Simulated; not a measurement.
The numbers below are computed, except where a source is named.
Species: Lr77+. Configuration: [Ar] 3d8. Code: a radial shooting solver on a logarithmic mesh with Libxc functionals. Model: Dirac Kohn-Sham, BLYP, spin-unpolarised, spherical densities, finite nucleus; open shells fill j = l - 1/2 first; Fermi nuclear charge, rms radius 5.95 fm (estimated from 0.836 A^(1/3) + 0.57 fm).

Unscreened Slater integrals over Kohn-Sham orbitals (cm^-1). Large and small components are both included.

| integral | value |
|---|---|
| F0(3d5/2,3d5/2) | 1698100 |
| F2(3d5/2,3d5/2) | 878150 |
| F4(3d5/2,3d5/2) | 568150 |
| F0(3d5/2,3d3/2) | 1737500 |
| F2(3d5/2,3d3/2) | 888990 |
| G2(3d5/2,3d3/2) | 853240 |
| G4(3d5/2,3d3/2) | 551480 |
| F0(3d5/2,3p3/2) | 1577500 |
| F2(3d5/2,3p3/2) | 749860 |
| G1(3d5/2,3p3/2) | 778480 |
| G3(3d5/2,3p3/2) | 525470 |
| F0(3d5/2,3p1/2) | 1716800 |
| G3(3d5/2,3p1/2) | 621090 |
| F0(3d3/2,3d3/2) | 1781000 |
| F2(3d3/2,3d3/2) | 904770 |
| F0(3d3/2,3p3/2) | 1609000 |
| F2(3d3/2,3p3/2) | 744350 |
| G1(3d3/2,3p3/2) | 747340 |
| G3(3d3/2,3p3/2) | 503970 |
| F0(3d3/2,3p1/2) | 1759000 |
| G1(3d3/2,3p1/2) | 985270 |
| F0(3p3/2,3p3/2) | 1510500 |
| F2(3p3/2,3p3/2) | 742730 |
| F0(3p3/2,3p1/2) | 1622400 |
| G2(3p3/2,3p1/2) | 712370 |
| F0(3p1/2,3p1/2) | 1778700 |

Timing: the calculation behind this took 0.07 s of wall time on one thread (processor not recorded).
